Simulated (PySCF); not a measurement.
**Correlation energy of Ni (nickel, neutral)**

[Ar] 3d9 4s1, high-spin 3D determinant (an excited configuration). Computed with PySCF 2.14 in aug-cc-pVDZ, with the non-relativistic Hamiltonian (point nucleus). Frozen: [Ar]; 10 electrons correlated.

```csv
level,correlation energy (mhartree)
CCSD,-321.78
(T),-12.82
CCSD(T),-334.60
```

Diagnostics: T1 = 0.028, D1 = 0.0714, largest double amplitude 0.027.

Problem. Is a single reference adequate?

Solution. Yes: T1 lies below 0.03 and no double amplitude reaches 0.07.
